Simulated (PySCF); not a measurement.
Identify the unknown among the candidates.

All candidates are C9H9N.

- 1H NMR: chemical shifts (computed TMS as zero) by class: 7.41 (1 H), 7.27 (2 H), 7.22 (2 H), 6.77 (1 H), 6.09 (1 H), 4.70 (1 H), 4.51 (1 H) ppm [GIAO PBE0/pcSseg-1]
- 13C NMR: chemical shifts (computed TMS as zero) by class: 177.3 (1 C), 151.0 (2 C), 149.3 (2 C), 147.1 (1 C), 122.9 (1 C), 58.2 (1 C), 51.5 (1 C) ppm [GIAO PBE0/pcSseg-1]
- Rotational structure: rotational constants A, B, C: 2.777, 1.182, 1.158 GHz [GFN2-xTB]
- Dipole: 1.32 D [PBE0/pcSseg-1]
- NMR, other nuclei: isotropic shieldings of nuclei other than C and H, by class: -131 (1 N) ppm [GIAO PBE0/pcSseg-1]

Electronic properties: PySCF, gas phase, density fitting. Levels stand in brackets. Isolated species at its GFN2-xTB geometry (one conformer only). NMR classes are plain means over equivalent atoms (diastereotopic ones count apart unless rotation or inversion swaps them), as if these changed places fast.

**Question.** Which candidate is it?
A. `C#C/C(C#N)=C/CC(=C)C`
B. `Cc1ccc2[nH]ccc2c1`
C. `C=NC1=C[C@H]2C=C[C@@H]1C=C2`
D. `CC1=CCC=CC=C1C#N`

**Answer.** C. It is `C=NC1=C[C@H]2C=C[C@@H]1C=C2`. Numbering: `[CH2:1]=[N:2][C:3]1=[CH:4][C@H:5]2[CH:6]=[CH:7][C@@H:8]1[CH:9]=[CH:10]2`. Its formula, C9H9N, gives 6 degrees of unsaturation: 2 rings and 4 π bonds in the structure found. 9 carbons fall into 7 classes; from least to most shielded: vinylic carbon bearing nitrogen [C3] (177.3 ppm), alkene CH carbon [C6/C10] (151.0 ppm, 2 C, up to 4.1 ppm apart in this geometry), alkene CH carbon [C7/C9] (149.3 ppm, 2 C, up to 3.1 ppm apart in this geometry), imine carbon [C1] (147.1 ppm), alkene CH carbon [C4] (122.9 ppm), sp3 carbon at a ring junction [C8] (58.2 ppm), sp3 carbon at a ring junction [C5] (51.5 ppm). Hydrogen classes from least to most shielded: 1 H on an imine carbon, C1 (7.41 ppm), 2 H on 2 alkene CH carbons, C7/C9 (7.27 ppm), 2 H on 2 alkene CH carbons, C6/C10 (7.22 ppm), 1 H on an imine carbon, C1 (6.77 ppm), 1 H on an alkene CH carbon, C4 (6.09 ppm), 1 H on an sp3 carbon at a ring junction, C8 (4.70 ppm), 1 H on an sp3 carbon at a ring junction, C5 (4.51 ppm). The other shieldings belong to: -131 ppm, imine nitrogen [N2]. The optimised geometry has point group C1 and is an asymmetric top.

The others, at the same levels:
- `C#C/C(C#N)=C/CC(=C)C` fails: it has 9 carbon classes against 7; its computed 13C shifts are 170.5 (1 C), 150.6 (1 C), 120.9 (1 C), 119.7 (1 C), 102.3 (1 C), 89.7 (1 C), 82.5 (1 C), 46.8 (1 C), 25.1 (1 C) ppm, 1H shifts are 6.93 (1 H), 5.30 (1 H), 5.21 (1 H), 3.33 (2 H), 2.74 (1 H), 1.90 (3 H) ppm and rotational constant A is 2.177 GHz (against 2.777 GHz).
- `Cc1ccc2[nH]ccc2c1` fails: it has 9 carbon classes against 7; its computed 13C shifts are 137.5 (1 C), 133.9 (1 C), 133.2 (1 C), 128.2 (1 C), 126.8 (1 C), 125.5 (1 C), 114.2 (1 C), 107.4 (1 C), 24.5 (1 C) ppm, 1H shifts are 7.82 (1 H), 7.52 (1 H), 7.45 (1 H), 7.36 (1 H), 7.10 (1 H), 6.73 (1 H), 2.62 (3 H) ppm and rotational constant A is 3.506 GHz (against 2.777 GHz).
- `CC1=CCC=CC=C1C#N` fails: it has 9 carbon classes against 7; its computed 13C shifts are 149.1 (1 C), 140.2 (1 C), 132.8 (1 C), 130.9 (1 C), 124.6 (1 C), 123.1 (1 C), 122.8 (1 C), 32.0 (1 C), 23.9 (1 C) ppm, 1H shifts are 7.64 (1 H), 6.60 (1 H), 5.85 (1 H), 5.36 (1 H), 2.30 (3 H), 2.14 (2 H) ppm and rotational constant A is 2.293 GHz (against 2.777 GHz).

Each candidate is one conformer, not necessarily the lowest. Dipoles, sizes and rotational constants follow the conformer. The torsions of the flexible species, by atom-mapped SMILES:
- `[CH2:1]=[N:2][C:3]1=[CH:4][C@H:5]2[CH:6]=[CH:7][C@@H:8]1[CH:9]=[CH:10]2`: C1–N2–C3–C4 45°
- `[CH:1]#[C:2]/[C:3]([C:4]#[N:5])=[CH:6]/[CH2:7][C:8](=[CH2:9])[CH3:10]`: C3–C6–C7–C8 -115°, C6–C7–C8–C9 -100°

Timing: 4 timed runs behind this (PBE0/pcSseg-1 NMR shielding; inputs of 19 atoms) took 40 to 45 s of wall time each, on one thread of Arm Neoverse V2 (where recorded). Some hosts were shared, so the times are rough.
